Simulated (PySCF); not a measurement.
PySCF input file for Ga(Cl)2(OH)(OH2) (Cl₂GaH₃O₂), SMILES O.[OH][Ga]([Cl])[Cl] (of its parts, which are bonded in the computed structure), neutral, multiplicity 1, PBE/def2-TZVP. The structure is a stationary point at B3LYP-D3(BJ)/def2-SVP. The structure was generated by enumeration; whether it is a known compound was not checked. Other conformers were not sampled.

```python
import numpy as np
from pyscf import gto, scf, dft, lo
from pyscf.data import radii
from pyscf.prop.polarizability import rks as pol

mol = gto.M(
    atom='''
    Ga   -0.11979544    0.14104676   -0.10044101
    Cl    1.59730292    0.04558664   -1.40442418
    Cl    0.21519259    0.22367439    2.04556217
    O    -1.67814662    0.80584249   -0.72898213
    H    -1.60788972    1.51579152   -1.37842556
    O    -1.10642190   -1.69519913   -0.11590533
    H    -1.96290580   -1.35867748   -0.44629070
    H    -1.25142153   -1.99214798    0.79814127
    ''',
    basis='def2-TZVP',
    charge=0,
    spin=0,
    max_memory=1600,
    verbose=4,
)
mf = dft.RKS(mol, xc='pbe').density_fit(auxbasis='def2-universal-jkfit')
mf.grids.level = 3
mf.conv_tol = 1e-10
mf.max_cycle = 100
mf.kernel()
mf.analyze()

dm = mf.make_rdm1()
dma, dmb = (dm[0], dm[1]) if dm.ndim == 3 else (dm / 2, dm / 2)
S, Zs, sl = mol.intor('int1e_ovlp'), mol.atom_charges(), mol.aoslice_by_atom()[:, 2:]
def atom_sum(d, blocks=sl):
    return np.array([d[p0:p1].sum() for p0, p1 in blocks])
pop = {'Mulliken': (atom_sum(np.diag(dma @ S)), atom_sum(np.diag(dmb @ S)))}
for name, c in (('lowdin', lo.orth_ao(mol, 'lowdin', pre_orth_ao=None)), ('meta_lowdin', lo.orth_ao(mol, 'meta_lowdin'))):
    c = S @ c
    pop[name] = (atom_sum(np.diag(c.T @ dma @ c)), atom_sum(np.diag(c.T @ dmb @ c)))
orbo = mf.mo_coeff[:, mf.mo_occ > 0]
c = S @ lo.vec_lowdin(lo.iao.iao(mol, orbo), S)
ref = lo.iao.reference_mol(mol).aoslice_by_atom()[:, 2:]
pop['IAO'] = (atom_sum(np.diag(c.T @ dma @ c), ref), atom_sum(np.diag(c.T @ dmb @ c), ref))
for name, (a, b) in pop.items():
    print(name, 'charges', (Zs - a - b).round(4), 'spin', (a - b).round(4))
PS, RS = (dma + dmb) @ S, (dma - dmb) @ S
mayer = np.array([[(PS[a:b, c:d] * PS[c:d, a:b].T + RS[a:b, c:d] * RS[c:d, a:b].T).sum() for c, d in sl] for a, b in sl])
c = S @ lo.orth_ao(mol, 'lowdin', pre_orth_ao=None)
wa, wb = c.T @ dma @ c, c.T @ dmb @ c
wiberg = np.array([[2 * (wa[a:b, e:f]**2 + wb[a:b, e:f]**2).sum() for e, f in sl] for a, b in sl])
for i in range(mol.natm):
    for j in range(i):
        if max(mayer[i, j], wiberg[i, j]) > 0.1:
            print(f'bond order {mol.atom_symbol(j)}{j + 1}-{mol.atom_symbol(i)}{i + 1}: Mayer {mayer[i, j]:.3f}, Wiberg (Lowdin) {wiberg[i, j]:.3f}')
# multipoles about the centre of nuclear charge
Zn = np.array([gto.charge(mol.atom_pure_symbol(i)) for i in range(mol.natm)])
O = Zn @ mol.atom_coords() / Zn.sum()
R = mol.atom_coords() - O
with mol.with_common_orig(O):
    r, rr = mol.intor('int1e_r'), mol.intor('int1e_rr').reshape(3, 3, mol.nao, mol.nao)
dip = (Zs @ R - np.einsum('xij,ij->x', r, dma + dmb)) * 2.541746473
q2 = np.einsum('a,ax,ay->xy', Zs, R, R) - np.einsum('xyij,ij->xy', rr, dma + dmb)
quad = (1.5 * q2 - 0.5 * np.trace(q2) * np.eye(3)) * 1.3450342
print('dipole / D', dip.round(4), 'traceless quadrupole (Buckingham) / D A', quad.round(4))
# charges fitted to the electrostatic potential on shells of 1.4 to 2.0 van der Waals radii
rv = radii.VDW[Zn]
leb = dft.LebedevGrid.MakeAngularGrid(50)[:, :3]
pts = np.vstack([p for s in (1.4, 1.6, 1.8, 2.0) for i in range(mol.natm) for p in [mol.atom_coord(i) + s * rv[i] * leb]
                 for p in [p[(np.linalg.norm(p[:, None] - mol.atom_coords(), axis=2) >= s * rv - 1e-6).all(1)]]])
A = 1 / np.linalg.norm(pts[:, None] - mol.atom_coords(), axis=2)
V = A @ Zs - np.hstack([np.einsum('gij,ij->g', mol.intor('int1e_grids', grids=p), dma + dmb) for p in np.array_split(pts, 40)])
n = mol.natm
esp = np.linalg.solve(np.block([[A.T @ A, np.ones((n, 1))], [np.ones((1, n)), np.zeros((1, 1))]]), np.r_[A.T @ V, mol.charge])[:n]
print('ESP charges', esp.round(4))
p = pol.Polarizability(mf)
p.max_cycle_cphf = 60
try:
    alpha = p.polarizability()
except RuntimeError as err:
    print('polarisability failed:', err)
```

Program output:

```
PySCF version 2.14.0

[INPUT] verbose = 4
[INPUT] num. atoms = 8
[INPUT] num. electrons = 84
[INPUT] charge = 0
[INPUT] spin (= nelec alpha-beta = 2S) = 0
[INPUT] symmetry False subgroup None
[INPUT] Mole.unit = angstrom
[INPUT] Symbol           X                Y                Z      unit          X                Y                Z       unit  Magmom
[INPUT]  1 Ga    -0.119795440000   0.141046760000  -0.100441010000 AA   -0.226380572572   0.266539747157  -0.189806000575 Bohr   0.0
[INPUT]  2 Cl     1.597302920000   0.045586640000  -1.404424180000 AA    3.018465056768   0.086146264539  -2.653977062917 Bohr   0.0
[INPUT]  3 Cl     0.215192590000   0.223674390000   2.045562170000 AA    0.406655059136   0.422683338179   3.865552272071 Bohr   0.0
[INPUT]  4 O     -1.678146620000   0.805842490000  -0.728982130000 AA   -3.171237508665   1.522821605638  -1.377576575402 Bohr   0.0
[INPUT]  5 H     -1.607889720000   1.515791520000  -1.378425560000 AA   -3.038471209304   2.864430834738  -2.604846791500 Bohr   0.0
[INPUT]  6 O     -1.106421900000  -1.695199130000  -0.115905330000 AA   -2.090834369221  -3.203462082301  -0.219029330077 Bohr   0.0
[INPUT]  7 H     -1.962905800000  -1.358677480000  -0.446290700000 AA   -3.709354370320  -2.567528328814  -0.843367194940 Bohr   0.0
[INPUT]  8 H     -1.251421530000  -1.992147980000   0.798141270000 AA   -2.364843958084  -3.764614081806   1.508268409013 Bohr   0.0

nuclear repulsion = 585.490794990966
number of shells = 76
number of NR pGTOs = 342
number of NR cGTOs = 202
basis = def2-TZVP
ecp = {}


[settings echo left out]
init E= -2996.68153468111
  HOMO = -0.34025600556576  LUMO = -0.0942598933150052  gap/eV = 6.69390
cycle= 1 E= -2996.61234008192  delta_E= 0.0692  |g|= 1.55  |ddm|=  2.3
  HOMO = -0.0898865037521048  LUMO = -0.0395543965324809  gap/eV = 1.36961
cycle= 2 E= -2994.93562055076  delta_E= 1.68  |g|= 3.34  |ddm|= 2.84
  HOMO = -0.226212292117395  LUMO = -0.0705193858864474  gap/eV = 4.23662
cycle= 3 E= -2996.85120125103  delta_E= -1.92  |g|= 0.682  |ddm|= 2.42
  HOMO = -0.261665435851191  LUMO = -0.0652062237049081  gap/eV = 5.34593
cycle= 4 E= -2996.94062449224  delta_E= -0.0894  |g|= 0.188  |ddm|= 0.527
  HOMO = -0.266548951947938  LUMO = -0.0721240335026511  gap/eV = 5.29057
cycle= 5 E= -2996.94462960157  delta_E= -0.00401  |g|= 0.0771  |ddm|= 0.154
  HOMO = -0.261552288334245  LUMO = -0.0668058837859288  gap/eV = 5.29932
cycle= 6 E= -2996.94599058675  delta_E= -0.00136  |g|= 0.0234  |ddm|= 0.0715
  HOMO = -0.263215734474382  LUMO = -0.0669526457993515  gap/eV = 5.34059
cycle= 7 E= -2996.94609613731  delta_E= -0.000106  |g|= 0.0075  |ddm|= 0.0153
  HOMO = -0.263681423682345  LUMO = -0.0673004932150345  gap/eV = 5.34380
cycle= 8 E= -2996.94610532327  delta_E= -9.19e-06  |g|= 0.00228  |ddm|= 0.00495
  HOMO = -0.263775036131677  LUMO = -0.0672668470743992  gap/eV = 5.34726
cycle= 9 E= -2996.9461062197  delta_E= -8.96e-07  |g|= 0.000641  |ddm|= 0.00149
  HOMO = -0.263782768045147  LUMO = -0.0672710554458716  gap/eV = 5.34736
cycle= 10 E= -2996.94610630431  delta_E= -8.46e-08  |g|= 0.000194  |ddm|= 0.000582
  HOMO = -0.263793903093259  LUMO = -0.0672700809042854  gap/eV = 5.34769
cycle= 11 E= -2996.94610631132  delta_E= -7.01e-09  |g|= 8e-05  |ddm|= 0.000227
  HOMO = -0.263790466049807  LUMO = -0.0672697385993147  gap/eV = 5.34760
cycle= 12 E= -2996.9461063128  delta_E= -1.47e-09  |g|= 1.79e-05  |ddm|= 7.73e-05
  HOMO = -0.263789373089992  LUMO = -0.0672692825612023  gap/eV = 5.34758
cycle= 13 E= -2996.94610631284  delta_E= -3.82e-11  |g|= 1.64e-05  |ddm|= 2.71e-05
  HOMO = -0.263789609709647  LUMO = -0.0672694853935209  gap/eV = 5.34758
cycle= 14 E= -2996.9461063129  delta_E= -5.91e-11  |g|= 1.66e-06  |ddm|= 1.23e-05
  HOMO = -0.263789707125328  LUMO = -0.0672696291658743  gap/eV = 5.34758
Extra cycle  E= -2996.94610631289  delta_E= 9.09e-13  |g|= 2.92e-06  |ddm|= 3.2e-06
converged SCF energy = -2996.94610631289
**** SCF Summaries ****
Total Energy =                       -2996.946106312894699
Nuclear Repulsion Energy =             585.490794990966378
One-electron Energy =                -5332.864695841694811
Two-electron Energy =                 1750.427794537833506
Two-electron Coulomb Energy =         1899.553991339462073
DFT Exchange-Correlation Energy =     -149.126196801628652
HOMO-LUMO gap [eV] =                     5.347583702035195
**** MO energy ****
MO #1   energy= -370.963385628297  occ= 2
MO #2   energy= -100.641164869515  occ= 2
MO #3   energy= -100.640697956391  occ= 2
MO #4   energy= -45.356334297299   occ= 2
MO #5   energy= -40.2004897591881  occ= 2
MO #6   energy= -40.1983475262869  occ= 2
MO #7   energy= -40.1972453829272  occ= 2
MO #8   energy= -18.8473369270881  occ= 2
MO #9   energy= -18.7487632429689  occ= 2
MO #10  energy= -9.15577014668456  occ= 2
MO #11  energy= -9.15518002034616  occ= 2
MO #12  energy= -6.97611665229431  occ= 2
MO #13  energy= -6.97576466469559  occ= 2
MO #14  energy= -6.97060108971015  occ= 2
[...]
pop of  0 Ga 4px          0.46095
pop of  0 Ga 4py          0.38526
pop of  0 Ga 4pz          0.49552
pop of  0 Ga 5px          0.01423
pop of  0 Ga 5py          0.00500
pop of  0 Ga 5pz          0.01564
pop of  0 Ga 6px          0.00029
pop of  0 Ga 6py          0.00011
pop of  0 Ga 6pz          0.00031
pop of  0 Ga 3dxy         1.99816
pop of  0 Ga 3dyz         1.99837
pop of  0 Ga 3dz^2        1.99793
pop of  0 Ga 3dxz         1.99778
pop of  0 Ga 3dx2-y2      1.99780
pop of  0 Ga 4dxy         0.00367
pop of  0 Ga 4dyz         0.00316
pop of  0 Ga 4dz^2        0.00421
pop of  0 Ga 4dxz         0.00430
pop of  0 Ga 4dx2-y2      0.00301
pop of  0 Ga 5dxy         0.00202
pop of  0 Ga 5dyz         0.00263
pop of  0 Ga 5dz^2        0.00150
pop of  0 Ga 5dxz         0.00168
pop of  0 Ga 5dx2-y2      0.00154
pop of  0 Ga 6dxy         0.00055
pop of  0 Ga 6dyz         0.00061
pop of  0 Ga 6dz^2        0.00076
pop of  0 Ga 6dxz         0.00087
pop of  0 Ga 6dx2-y2      0.00053
pop of  0 Ga 4f-3         0.00065
pop of  0 Ga 4f-2         0.00071
pop of  0 Ga 4f-1         0.00080
pop of  0 Ga 4f+0         0.00147
pop of  0 Ga 4f+1         0.00186
pop of  0 Ga 4f+2         0.00089
pop of  0 Ga 4f+3         0.00079
pop of  1 Cl 1s           1.99999
pop of  1 Cl 2s           1.99964
pop of  1 Cl 3s           1.85328
pop of  1 Cl 4s           0.00152
pop of  1 Cl 5s           0.00021
pop of  1 Cl 2px          1.99988
pop of  1 Cl 2py          1.99989
pop of  1 Cl 2pz          1.99988
pop of  1 Cl 3px          1.71293
pop of  1 Cl 3py          1.90722
pop of  1 Cl 3pz          1.79564
pop of  1 Cl 4px          0.00096
pop of  1 Cl 4py          0.00067
pop of  1 Cl 4pz          0.00095
pop of  1 Cl 5px          0.00026
pop of  1 Cl 5py          0.00013
pop of  1 Cl 5pz          0.00019
pop of  1 Cl 6px          0.00005
pop of  1 Cl 6py          0.00009
pop of  1 Cl 6pz          0.00009
pop of  1 Cl 3dxy         0.00168
pop of  1 Cl 3dyz         0.00089
pop of  1 Cl 3dz^2        0.00165
pop of  1 Cl 3dxz         0.00565
pop of  1 Cl 3dx2-y2      0.00287
pop of  1 Cl 4dxy         0.00014
pop of  1 Cl 4dyz         0.00007
pop of  1 Cl 4dz^2        0.00012
pop of  1 Cl 4dxz         0.00038
pop of  1 Cl 4dx2-y2      0.00019
pop of  1 Cl 4f-3         0.00007
pop of  1 Cl 4f-2         0.00012
pop of  1 Cl 4f-1         0.00001
pop of  1 Cl 4f+0         0.00011
pop of  1 Cl 4f+1         0.00023
pop of  1 Cl 4f+2         0.00030
pop of  1 Cl 4f+3         0.00011
pop of  2 Cl 1s           1.99999
pop of  2 Cl 2s           1.99964
pop of  2 Cl 3s           1.85672
pop of  2 Cl 4s           0.00158
pop of  2 Cl 5s           0.00021
pop of  2 Cl 2px          1.99989
pop of  2 Cl 2py          1.99989
pop of  2 Cl 2pz          1.99987
pop of  2 Cl 3px          1.92262
pop of  2 Cl 3py          1.91323
pop of  2 Cl 3pz          1.60178
pop of  2 Cl 4px          0.00076
pop of  2 Cl 4py          0.00054
pop of  2 Cl 4pz          0.00096
pop of  2 Cl 5px          0.00015
pop of  2 Cl 5py          0.00013
pop of  2 Cl 5pz          0.00033
pop of  2 Cl 6px          0.00011
pop of  2 Cl 6py          0.00009
pop of  2 Cl 6pz          0.00004
pop of  2 Cl 3dxy         0.00025
pop of  2 Cl 3dyz         0.00236
pop of  2 Cl 3dz^2        0.00699
pop of  2 Cl 3dxz         0.00258
pop of  2 Cl 3dx2-y2      0.00016
pop of  2 Cl 4dxy         0.00004
pop of  2 Cl 4dyz         0.00017
pop of  2 Cl 4dz^2        0.00045
pop of  2 Cl 4dxz         0.00018
pop of  2 Cl 4dx2-y2      0.00002
pop of  2 Cl 4f-3         0.00000
pop of  2 Cl 4f-2         0.00002
pop of  2 Cl 4f-1         0.00017
pop of  2 Cl 4f+0         0.00047
pop of  2 Cl 4f+1         0.00021
pop of  2 Cl 4f+2         0.00002
pop of  2 Cl 4f+3         0.00000
pop of  3 O 1s            1.99993
pop of  3 O 2s            1.66517
pop of  3 O 3s            0.00338
pop of  3 O 4s            0.00067
pop of  3 O 5s            0.00007
pop of  3 O 2px           1.71537
pop of  3 O 2py           1.63699
pop of  3 O 2pz           1.67836
pop of  3 O 3px           0.00487
pop of  3 O 3py           0.00433
pop of  3 O 3pz           0.00436
pop of  3 O 4px           0.00038
pop of  3 O 4py           0.00018
pop of  3 O 4pz           0.00017
pop of  3 O 3dxy          0.00121
pop of  3 O 3dyz          0.00271
pop of  3 O 3dz^2         0.00090
pop of  3 O 3dxz          0.00135
pop of  3 O 3dx2-y2       0.00170
pop of  3 O 4dxy          0.00013
pop of  3 O 4dyz          0.00017
pop of  3 O 4dz^2         0.00008
pop of  3 O 4dxz          0.00014
pop of  3 O 4dx2-y2       0.00013
pop of  3 O 4f-3          0.00006
pop of  3 O 4f-2          0.00012
pop of  3 O 4f-1          0.00026
pop of  3 O 4f+0          0.00008
pop of  3 O 4f+1          0.00001
pop of  3 O 4f+2          0.00030
pop of  3 O 4f+3          0.00001
pop of  4 H 1s            0.63951
pop of  4 H 2s            0.00653
pop of  4 H 3s            0.00590
pop of  4 H 2px           0.00138
pop of  4 H 2py           0.00121
pop of  4 H 2pz           0.00131
pop of  5 O 1s            1.99993
pop of  5 O 2s            1.61548
pop of  5 O 3s            0.00210
pop of  5 O 4s            0.00079
pop of  5 O 5s            0.00007
pop of  5 O 2px           1.57510
pop of  5 O 2py           1.78840
pop of  5 O 2pz           1.52728
pop of  5 O 3px           0.00254
pop of  5 O 3py           0.00393
pop of  5 O 3pz           0.00423
pop of  5 O 4px           0.00048
pop of  5 O 4py           0.00036
pop of  5 O 4pz           0.00035
pop of  5 O 3dxy          0.00195
pop of  5 O 3dyz          0.00140
pop of  5 O 3dz^2         0.00348
pop of  5 O 3dxz          0.00174
pop of  5 O 3dx2-y2       0.00218
pop of  5 O 4dxy          0.00011
pop of  5 O 4dyz          0.00010
pop of  5 O 4dz^2         0.00018
pop of  5 O 4dxz          0.00009
pop of  5 O 4dx2-y2       0.00013
pop of  5 O 4f-3          0.00013
pop of  5 O 4f-2          0.00013
pop of  5 O 4f-1          0.00028
pop of  5 O 4f+0          0.00031
pop of  5 O 4f+1          0.00001
pop of  5 O 4f+2          0.00010
pop of  5 O 4f+3          0.00006
pop of  6 H 1s            0.60428
pop of  6 H 2s            0.00671
pop of  6 H 3s            0.00655
pop of  6 H 2px           0.00081
pop of  6 H 2py           0.00132
pop of  6 H 2pz           0.00090
pop of  7 H 1s            0.60896
pop of  7 H 2s            0.00698
pop of  7 H 3s            0.00677
pop of  7 H 2px           0.00066
pop of  7 H 2py           0.00135
pop of  7 H 2pz           0.00089
 [note: PySCF takes these on meta-Lowdin orbitals]
 ** Mulliken atomic charges  **
charge of    0Ga =      0.75969
charge of    1Cl =     -0.28807
charge of    2Cl =     -0.31262
charge of    3O =     -0.72358
charge of    4H =      0.34418
charge of    5O =     -0.53341
charge of    6H =      0.37943
charge of    7H =      0.37439
Dipole moment(X, Y, Z, Debye): -3.05556, -1.62013, -0.42999
Mulliken charges [ 0.536  -0.2644 -0.289  -0.556   0.3142 -0.4571  0.3644  0.3519] spin [0. 0. 0. 0. 0. 0. 0. 0.]
lowdin charges [-0.6612  0.1738  0.1507 -0.2143  0.1687 -0.0163  0.205   0.1937] spin [0. 0. 0. 0. 0. 0. 0. 0.]
meta_lowdin charges [ 0.7597 -0.2881 -0.3126 -0.7236  0.3442 -0.5334  0.3794  0.3744] spin [0. 0. 0. 0. 0. 0. 0. 0.]
IAO charges [ 0.8318 -0.3076 -0.3297 -0.7665  0.3622 -0.5782  0.3952  0.3928] spin [0. 0. 0. 0. 0. 0. 0. 0.]
bond order Ga1-Cl2: Mayer 1.103, Wiberg (Lowdin) 1.807
bond order Ga1-Cl3: Mayer 1.057, Wiberg (Lowdin) 1.744
bond order Ga1-O4: Mayer 1.059, Wiberg (Lowdin) 1.475
bond order O4-H5: Mayer 0.891, Wiberg (Lowdin) 1.046
bond order Ga1-O6: Mayer 0.432, Wiberg (Lowdin) 0.723
bond order O6-H7: Mayer 0.841, Wiberg (Lowdin) 0.983
bond order O6-H8: Mayer 0.862, Wiberg (Lowdin) 1.013
dipole / D [-3.0556 -1.6201 -0.43  ] traceless quadrupole (Buckingham) / D A [[-1.4573  6.8716  2.0769]
 [ 6.8716  7.4049 -7.4118]
 [ 2.0769 -7.4118 -5.9476]]
ESP charges [ 0.5622 -0.2436 -0.259  -0.7342  0.4215 -0.5717  0.4236  0.4011]
Isotropic polarizability 62.3254172763
Polarizability anisotropy 16.0799512027
 [note: PySCF takes this from the diagonal elements only, so it depends on the axes; with the off-diagonal ones (xy 0.89, xz -3.63, yz -0.87 bohr^3) the rotationally invariant anisotropy is larger]
```

The calculation finished and met its thresholds.
